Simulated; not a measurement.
Cr18+, 6 electrons, occupied as [He] 2s2 2p2.

Calculated with a radial shooting solver on a logarithmic mesh with Libxc functionals: non-relativistic Kohn-Sham, TPSS, spin-polarised, spherical densities, point nucleus; open shells are filled with parallel spins first; meta-GGA in the generalised Kohn-Sham scheme.

Energy parts (hartree):
| part | energy |
|---|---|
| total | -789.02876 |
| kinetic | 788.84820 |
| electron-nucleus | -1649.70409 |
| Hartree | 97.14262 |
| exchange-correlation | -25.31548 |

Orbitals (lengths in bohr, moments of r in powers of bohr; r(max) is where P^2 peaks; r(90%) holds 90 % of the orbital's charge):
orbital,occ.,eigenvalue (hartree),r(max),r(90%)
1s up,1,-249.1091,0.04220,0.114
1s down,1,-248.6861,0.04217,0.113
2s up,1,-51.93651,0.2341,0.418
2s down,1,-51.19648,0.2355,0.421
2p up,2,-49.45877,0.1855,0.379
2p down,0,-48.51689,0.1868,0.383

The highest occupied level is 2p up at -1345.8 eV. Spin moment in Bohr magnetons: 2.

The calculation behind this took 0.1 s of wall time on one thread (processor not recorded).
